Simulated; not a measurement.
Someone meant to run the program with B3LYP/6-31G on Li$_{2}$, singlet, at a GFN2-xTB geometry (such geometries of metal compounds can be far from the true shape).

Here is a job for the program.
Input:
```yaml
crystal:
  periodic: [false, false, false]
  atoms:
    - {symbol: Li, position_ang: [0.00000000, 0.00000000, 0.45982291]}
    - {symbol: Li, position_ang: [0.00000000, 0.00000000, 1.14955728]}
basis:
  gaussian:
    orbitals: 6-31G
hamiltonian:
  xc: b3lyp
```

It wrote (shortened):

```
Functional definition: B3LYP
253 factors; integrals over basis functions are off by at most 2.2e-5 eV
mean field evaluation 1: about -386.8236 eV, gradient 3.1e-1 eV
mean field evaluation 2: about -386.8258 eV, gradient 5.9e-1 eV
mean field evaluation 4: about -386.8269 eV, gradient 1.8e-3 eV
mean field evaluation 8: about -386.8269 eV, gradient 2.1e-4 eV
mean field -386.82685708 eV, -14.2156247969 hartree, gradient 4.1e-6 eV, S^2 0.000000; 0 other end points of the search recorded, 0 dependent functions left out
reference -386.82701751 eV, -14.2156306925 hartree; 3, 3 occupied and 15, 15 virtual orbitals, 253 factors
Total energy: -386.82701751 eV, -14.2156306925 hartree
```

Problem. Find the mistake and give the fix.

Solution. Two atoms were placed far too close. The run ends without an error, but with the wrong result: -14.21563 Eh against -15.00682 Eh for the correct input (496.5 kcal/mol). Mend: move them back to a bonding distance.
```diff
   atoms:
-    - {symbol: Li, position_ang: [0.00000000, 0.00000000, 0.45982291]}
+    - {symbol: Li, position_ang: [-0.00000000, -0.00000000, -1.14955728]}
```
